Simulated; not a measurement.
**Nudged elastic band run: BClFH3O**

Input:

```yaml
crystal:
  periodic: [false, false, false]
  atoms:
    - { symbol: B, position_ang: [0.05277, 0.056519, 0.229132] }
    - { symbol: H, position_ang: [0.442712, 0.803329, 1.086069] }
    - { symbol: Cl, position_ang: [1.18842, -0.117418, -1.226002] }
    - { symbol: F, position_ang: [-1.277758, 0.052629, -0.082079] }
    - { symbol: O, position_ang: [0.214868, -1.529298, 0.960015] }
    - { symbol: H, position_ang: [0.807544, -2.014472, 0.336547] }
    - { symbol: H, position_ang: [-0.683456, -1.91229, 0.827119] }
basis:
  gaussian: { orbitals: "6-31G*" }
hamiltonian:
  xc: pbe
  dispersion: d4
neb:
  order_check: false
  images: 9
  f_tol: 0.2
  max_iterations: 60
  final_atoms:
    - { symbol: B, position_ang: [0.0092535, -0.63689684, -0.88209072] }
    - { symbol: H, position_ang: [0.2823838, -0.02524242, 3.04682427] }
    - { symbol: Cl, position_ang: [1.22909375, 0.34307255, -1.695878] }
    - { symbol: F, position_ang: [-1.28211632, -0.47948507, -1.20341843] }
    - { symbol: O, position_ang: [0.40766902, -1.53613277, 0.0569986] }
    - { symbol: H, position_ang: [-0.36414874, -2.00878107, 0.43023564] }
    - { symbol: H, position_ang: [0.46296498, -0.31753538, 2.37812964] }
  initial_path:
    images:
      - { positions_ang: [[0.05277, 0.056519, 0.229132], [0.442712, 0.803329, 1.086069], [1.18842, -0.117418, -1.226002], [-1.277758, 0.052629, -0.082079], [0.214868, -1.529298, 0.960015], [0.807544, -2.014472, 0.336547], [-0.683456, -1.91229, 0.827119]] }
      - { positions_ang: [[0.02127326, 0.03883712, 0.18067057], [0.37248217, 0.65423816, 1.17118034], [1.22395466, -0.08076486, -1.2103067], [-1.2855467, 0.0064652, -0.16868939], [0.26768194, -1.53127277, 0.87701284], [0.61912494, -2.0668693, 0.31492686], [-0.47387027, -1.68163457, 0.96600648]] }
      - { positions_ang: [[-0.01022348, 0.02115524, 0.13220914], [0.30225234, 0.50514733, 1.25629169], [1.25948932, -0.04411172, -1.1946114], [-1.2933354, -0.03969859, -0.25529977], [0.32049588, -1.53324754, 0.79401068], [0.43070588, -2.11926659, 0.29330671], [-0.26428454, -1.45097913, 1.10489396]] }
      - { positions_ang: [[-0.04172022, 0.00347336, 0.0837477], [0.23202251, 0.35605649, 1.34140303], [1.29502398, -0.00745858, -1.1789161], [-1.3011241, -0.08586239, -0.34191016], [0.37330982, -1.53522231, 0.71100852], [0.24228682, -2.17166389, 0.27168657], [-0.05469881, -1.2203237, 1.24378144]] }
      - { positions_ang: [[-0.07321695, -0.01420852, 0.03528627], [0.16179268, 0.20696566, 1.42651438], [1.33055864, 0.02919457, -1.1632208], [-1.3089128, -0.13202618, -0.42852055], [0.42612375, -1.53719707, 0.62800636], [0.05386775, -2.22406119, 0.25006642], [0.15488692, -0.98966827, 1.38266892]] }
      - { positions_ang: [[-0.10471369, -0.0318904, -0.01317516], [0.09156286, 0.05787482, 1.51162572], [1.3660933, 0.06584771, -1.1475255], [-1.3167015, -0.17818998, -0.51513093], [0.47893769, -1.53917184, 0.5450042], [-0.13455131, -2.27645848, 0.22844628], [0.36447265, -0.75901283, 1.5215564]] }
      - { positions_ang: [[-0.08192025, -0.15289169, -0.18695827], [0.12972704, 0.04125138, 1.81866543], [1.33869339, 0.12129268, -1.257196], [-1.30978446, -0.23844899, -0.65278843], [0.46468396, -1.53856403, 0.44740308], [-0.18047079, -2.222923, 0.26880415], [0.38417112, -0.67071734, 1.69287105]] }
      - { positions_ang: [[-0.05912681, -0.27389298, -0.36074138], [0.16789123, 0.02462793, 2.12570514], [1.31129348, 0.17673764, -1.3668665], [-1.30286743, -0.29870801, -0.79044593], [0.45043022, -1.53795621, 0.34980196], [-0.22639028, -2.16938752, 0.30916202], [0.40386958, -0.58242185, 1.8641857]] }
      - { positions_ang: [[-0.03633337, -0.39489426, -0.5345245], [0.20605542, 0.00800448, 2.43274485], [1.28389357, 0.23218261, -1.476537], [-1.29595039, -0.35896703, -0.92810343], [0.43617649, -1.5373484, 0.25220084], [-0.27230977, -2.11585203, 0.34951989], [0.42356805, -0.49412636, 2.03550035]] }
      - { positions_ang: [[-0.01353994, -0.51589555, -0.70830761], [0.24421961, -0.00861897, 2.73978456], [1.25649366, 0.28762758, -1.5862075], [-1.28903335, -0.41922605, -1.06576093], [0.42192276, -1.53674058, 0.15459972], [-0.31822925, -2.06231655, 0.38987776], [0.44326651, -0.40583087, 2.20681499]] }
      - { positions_ang: [[0.0092535, -0.63689684, -0.88209072], [0.2823838, -0.02524242, 3.04682427], [1.22909375, 0.34307255, -1.695878], [-1.28211632, -0.47948507, -1.20341843], [0.40766902, -1.53613277, 0.0569986], [-0.36414874, -2.00878107, 0.43023564], [0.46296498, -0.31753538, 2.37812964]] }
```

Command:

```bash
$ dft run input.yaml --threads 1 --pin off --max-ram 2048MiB --backend cpu --events-out ev --progress --plain --runs-dir out
```

Output, in part (warnings, iteration lines, the closing report on the highest movable image, with atoms numbered from 0):

```
NEB end point (image 0): max|allowed force component| = 9.357e-3 eV/Å (the criterion of neb.relax_end_points is 4.000e-2)
NEB end point (image 10): max|allowed force component| = 2.461e-2 eV/Å (the criterion of neb.relax_end_points is 4.000e-2)
NEB iter   1: max|band force component| = 4.215e1 eV/Å  barrier→ = 7.3908 eV  barrier← = 8.1947 eV  Δτ_max = 0.2000 Å  (279 SCF iters)
NEB iter   2: max|band force component| = 6.432e0 eV/Å  barrier→ = 1.5579 eV  barrier← = 2.3618 eV  Δτ_max = 0.1948 Å  (298 SCF iters)
NEB iter   3: max|band force component| = 6.313e0 eV/Å  barrier→ = 1.3989 eV  barrier← = 2.2028 eV  Δτ_max = 0.1026 Å  (274 SCF iters)
NEB iter   4: max|band force component| = 1.637e0 eV/Å  barrier→ = 1.1186 eV  barrier← = 1.9224 eV  Δτ_max = 0.1995 Å  (255 SCF iters)
NEB iter   5: max|band force component| = 2.143e0 eV/Å  barrier→ = 0.9613 eV  barrier← = 1.7652 eV  Δτ_max = 0.0995 Å  (264 SCF iters)
NEB iter   6: max|band force component| = 2.426e0 eV/Å  barrier→ = 0.9734 eV  barrier← = 1.7773 eV  Δτ_max = 0.0504 Å  (252 SCF iters)
NEB iter   7: max|band force component| = 1.219e0 eV/Å  barrier→ = 0.9924 eV  barrier← = 1.7962 eV  CI = image 5  Δτ_max = 0.1015 Å  (249 SCF iters)
NEB iter   8: max|band force component| = 4.432e-1 eV/Å  barrier→ = 1.0852 eV  barrier← = 1.8890 eV  CI = image 5  Δτ_max = 0.2000 Å  (241 SCF iters)
NEB iter   9: max|band force component| = 2.666e0 eV/Å  barrier→ = 1.0786 eV  barrier← = 1.8824 eV  CI = image 5  Δτ_max = 0.1005 Å  (245 SCF iters)
NEB iter  10: max|band force component| = 8.972e-1 eV/Å  barrier→ = 1.0730 eV  barrier← = 1.8769 eV  CI = image 5  Δτ_max = 0.1570 Å  (250 SCF iters)
NEB iter  11: max|band force component| = 7.722e-1 eV/Å  barrier→ = 1.0710 eV  barrier← = 1.8749 eV  CI = image 5  Δτ_max = 0.0605 Å  (255 SCF iters)
NEB iter  12: max|band force component| = 1.162e-1 eV/Å  barrier→ = 1.0707 eV  barrier← = 1.8746 eV  CI = image 5  Δτ_max = 0.0000 Å  (481 SCF iters)
Total energy: -18001.54062474 eV, -661.5444160767 hartree
Atom 0 at     0.064903    -0.304114    -0.000903 Å, force    -0.028274    -0.018547     0.030320 eV/Å
Atom 1 at     0.143504     0.235076     1.258310 Å, force     0.001406     0.003753     0.001254 eV/Å
Atom 2 at     1.328026     0.477897    -1.006051 Å, force     0.011620     0.002216    -0.012389 eV/Å
Atom 3 at    -1.227264    -0.260773    -0.412833 Å, force     0.018021     0.001393    -0.005394 eV/Å
Atom 4 at     0.472334    -1.738106     0.482334 Å, force    -0.013663     0.015766    -0.018361 eV/Å
Atom 5 at    -0.354024    -2.273273     0.470759 Å, force     0.013032     0.001406     0.008569 eV/Å
Atom 6 at     0.317622    -0.797708     1.339184 Å, force    -0.002143    -0.005987    -0.003999 eV/Å
Dipole moment:    -0.289332    -0.388423     0.460125 e Å
```

The run converged. The threshold of 0.2 eV/Å is loose, so the images may lie well off the minimum-energy path. Neighbouring images differ by up to 1.3 eV, so the band resolves the path poorly. Another band between the same ends (9 images) ends at a top of the same energy, where a vibrational analysis finds 1 clearly imaginary mode. The orbitals stay closed-shell, which can raise the energy where a bond breaks towards radicals; this wasn't checked here.

Final band (atoms are numbered from 1 in the order of the input):

```json
{"image": "0", "path coordinate (Å)": "0.00", "energy (kJ/mol)": "0.0", "B1–H2 (Å)": "1.20", "O5–H7 (Å)": "0.99", "H2–H7 (Å)": "2.95"}
{"image": "1", "path coordinate (Å)": "0.62", "energy (kJ/mol)": "1.5", "B1–H2 (Å)": "1.20", "O5–H7 (Å)": "0.98", "H2–H7 (Å)": "2.75"}
{"image": "2", "path coordinate (Å)": "1.24", "energy (kJ/mol)": "5.0", "B1–H2 (Å)": "1.21", "O5–H7 (Å)": "0.98", "H2–H7 (Å)": "2.50"}
{"image": "3", "path coordinate (Å)": "1.86", "energy (kJ/mol)": "8.1", "B1–H2 (Å)": "1.21", "O5–H7 (Å)": "0.98", "H2–H7 (Å)": "2.30"}
{"image": "4", "path coordinate (Å)": "2.48", "energy (kJ/mol)": "25.3", "B1–H2 (Å)": "1.23", "O5–H7 (Å)": "0.99", "H2–H7 (Å)": "1.76"}
{"image": "5", "path coordinate (Å)": "3.10", "energy (kJ/mol)": "103.3", "B1–H2 (Å)": "1.37", "O5–H7 (Å)": "1.28", "H2–H7 (Å)": "1.05"}
{"image": "6", "path coordinate (Å)": "3.75", "energy (kJ/mol)": "-18.7", "B1–H2 (Å)": "1.95", "O5–H7 (Å)": "1.90", "H2–H7 (Å)": "0.77"}
{"image": "7", "path coordinate (Å)": "4.40", "energy (kJ/mol)": "-69.3", "B1–H2 (Å)": "2.56", "O5–H7 (Å)": "2.44", "H2–H7 (Å)": "0.75"}
{"image": "8", "path coordinate (Å)": "5.05", "energy (kJ/mol)": "-76.4", "B1–H2 (Å)": "3.17", "O5–H7 (Å)": "2.75", "H2–H7 (Å)": "0.75"}
{"image": "9", "path coordinate (Å)": "5.70", "energy (kJ/mol)": "-77.1", "B1–H2 (Å)": "3.67", "O5–H7 (Å)": "2.72", "H2–H7 (Å)": "0.75"}
{"image": "10", "path coordinate (Å)": "6.35", "energy (kJ/mol)": "-77.6", "B1–H2 (Å)": "3.99", "O5–H7 (Å)": "2.62", "H2–H7 (Å)": "0.75"}
```

Run time: 2.8 min on 1 thread of Arm Neoverse V2, on a shared host, peak memory 0.12 GiB.
